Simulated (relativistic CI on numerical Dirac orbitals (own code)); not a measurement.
Line list: Electric-dipole lines, Rn⁷⁵⁺

Calculated at this level of theory: Dirac-Coulomb-Breit CI, orbitals from a KLI potential per configuration, model QED, unscaled Slater integrals (own radial code, finite nucleus).

Configurations in the expansion (outside the closed core [Ne]): 3s, 3p, 3d, 4s, 4p, 4d, 4f, 5s, 5p, 5d, 5f, 5g, 6s, 6p, 6d, 7s, 7p. Levels of other configurations are missing.

| λ vac (Å) | Lower | Upper | A (s⁻¹) | log gf | S velocity/length |
| --- | --- | --- | --- | --- | --- |
| 1.8126 | 3p 2P°_1/2 [2] | 5d 2D_3/2 [16] | 1.01e+14 | -0.70 | 0.98 |
| 2.0302 | 3p 2P°_3/2 [3] | 5d 2D_5/2 [17] | 1.21e+14 | -0.35 | 0.99 |
| 2.1001 | 3d 2D_3/2 [4] | 5f 2F°_5/2 [18] | 1.63e+14 | -0.19 | 0.99 |
| 2.1558 | 3d 2D_5/2 [5] | 5f 2F°_7/2 [19] | 1.63e+14 | -0.04 | 0.99 |
| 2.4251 | 3s 2S_1/2 [1] | 4p 2P°_3/2 [8] | 6.24e+13 | -0.66 | 1.01 |
| 2.4829 | 3p 2P°_1/2 [2] | 4d 2D_3/2 [9] | 1.72e+14 | -0.20 | 0.99 |
| 2.5848 | 3s 2S_1/2 [1] | 4p 2P°_1/2 [7] | 1.33e+14 | -0.58 | 1.00 |
| 2.8862 | 3p 2P°_3/2 [3] | 4d 2D_5/2 [10] | 2.32e+14 | 0.24 | 0.99 |
| 2.9361 | 3p 2P°_3/2 [3] | 4d 2D_3/2 [9] | 4.16e+13 | -0.67 | 1.00 |
| 3.0136 | 3d 2D_3/2 [4] | 4f 2F°_5/2 [11] | 4.60e+14 | 0.57 | 1.00 |
| 3.1173 | 3d 2D_5/2 [5] | 4f 2F°_7/2 [12] | 4.73e+14 | 0.74 | 1.00 |
| 3.1428 | 3d 2D_5/2 [5] | 4f 2F°_5/2 [11] | 3.11e+13 | -0.56 | 1.00 |
| 3.3169 | 3p 2P°_3/2 [3] | 4s 2S_1/2 [6] | 1.10e+14 | -0.44 | 1.01 |
| 4.1991 | 4p 2P°_3/2 [8] | 6d 2D_5/2 [26] | 2.86e+13 | -0.34 | 0.99 |
| 5.5164 | 4p 2P°_1/2 [7] | 5d 2D_3/2 [16] | 2.88e+13 | -0.28 | 0.99 |
| 5.8178 | 4s 2S_1/2 [6] | 5p 2P°_1/2 [14] | 2.90e+13 | -0.53 | 1.00 |
| 6.2955 | 4p 2P°_3/2 [8] | 5d 2D_5/2 [17] | 4.56e+13 | 0.21 | 1.00 |
| 6.5058 | 4d 2D_3/2 [9] | 5f 2F°_5/2 [18] | 8.10e+13 | 0.49 | 1.00 |
| 6.7044 | 4d 2D_5/2 [10] | 5f 2F°_7/2 [19] | 8.60e+13 | 0.67 | 1.00 |
| 6.8538 | 4f 2F°_5/2 [11] | 5g 2G_7/2 [20] | 1.39e+14 | 0.90 | 1.00 |
| 6.9401 | 4f 2F°_7/2 [12] | 5g 2G_9/2 [21] | 1.42e+14 | 1.01 | 1.00 |
| 7.3377 | 4p 2P°_3/2 [8] | 5s 2S_1/2 [13] | 3.59e+13 | -0.24 | 1.00 |
| 10.338 | 5p 2P°_1/2 [14] | 6d 2D_3/2 [25] | 7.46e+12 | -0.32 | 0.99 |
| 11.669 | 5p 2P°_3/2 [15] | 6d 2D_5/2 [26] | 1.31e+13 | 0.21 | 1.00 |
| 12.453 | 3p 2P°_1/2 [2] | 3d 2D_3/2 [4] | 5.60e+12 | -0.28 | 1.03 |
| 12.717 | 3s 2S_1/2 [1] | 3p 2P°_3/2 [3] | 7.43e+12 | -0.14 | 1.01 |
| 13.220 | 5d 2D_5/2 [17] | 6p 2P°_3/2 [24] | 4.79e+12 | -0.30 | 1.00 |
| 13.732 | 5p 2P°_3/2 [15] | 6s 2S_1/2 [22] | 1.41e+13 | -0.10 | 1.00 |
| 14.009 | 5d 2D_3/2 [16] | 6p 2P°_1/2 [23] | 8.59e+12 | -0.30 | 1.00 |
| 21.996 | 6d 2D_5/2 [26] | 7p 2P°_3/2 [29] | 2.47e+12 | -0.15 | 1.01 |
| 23.054 | 6p 2P°_3/2 [24] | 7s 2S_1/2 [27] | 6.41e+12 | 0.01 | 1.00 |
| 23.434 | 6d 2D_3/2 [25] | 7p 2P°_1/2 [28] | 4.26e+12 | -0.15 | 1.01 |
| 30.920 | 4p 2P°_1/2 [7] | 4d 2D_3/2 [9] | 1.57e+12 | -0.05 | 1.01 |
| 31.028 | 4s 2S_1/2 [6] | 4p 2P°_3/2 [8] | 1.77e+12 | 0.01 | 1.01 |
| 31.467 | 3p 2P°_3/2 [3] | 3d 2D_5/2 [5] | 4.34e+11 | -0.41 | 1.07 |
| 61.851 | 5s 2S_1/2 [13] | 5p 2P°_3/2 [15] | 5.72e+11 | 0.12 | 1.01 |
| 61.917 | 5p 2P°_1/2 [14] | 5d 2D_3/2 [16] | 5.37e+11 | 0.09 | 1.00 |
| 78.337 | 4p 2P°_3/2 [8] | 4d 2D_5/2 [10] | 1.20e+11 | -0.18 | 1.00 |
| 108.48 | 6s 2S_1/2 [22] | 6p 2P°_3/2 [24] | 2.26e+11 | 0.20 | 1.01 |
| 108.75 | 6p 2P°_1/2 [23] | 6d 2D_3/2 [25] | 2.18e+11 | 0.19 | 1.00 |
| 156.37 | 5p 2P°_3/2 [15] | 5d 2D_5/2 [17] | 4.17e+10 | -0.04 | 1.00 |
| 174.22 | 7s 2S_1/2 [27] | 7p 2P°_3/2 [29] | 1.03e+11 | 0.27 | 1.02 |
| 209.54 | 5d 2D_3/2 [16] | 5f 2F°_5/2 [18] | 1.36e+10 | -0.27 | 0.98 |
| 273.69 | 6p 2P°_3/2 [24] | 6d 2D_5/2 [26] | 1.71e+10 | 0.06 | 1.00 |
| 325.02 | 5d 2D_5/2 [17] | 5f 2F°_7/2 [19] | 3.91e+09 | -0.30 | 0.99 |

Terms are leading LS components. Brackets give the number of a level in order of energy, since labels repeat. The list gives strong lines, with weight on those to low levels. Levels whose partners in the same complex of configurations lie outside the list can be far off, and so can their lines. Rates are taken at the computed energies, electric ones in the length gauge. A velocity-to-length ratio far from 1 marks an uncertain rate.

At this charge energies of transitions that change n are usually good to better than 1 %, and those within a shell (Δn = 0) to a few per cent.

The calculation behind this took 0.7 s of wall time on one thread (processor not recorded).
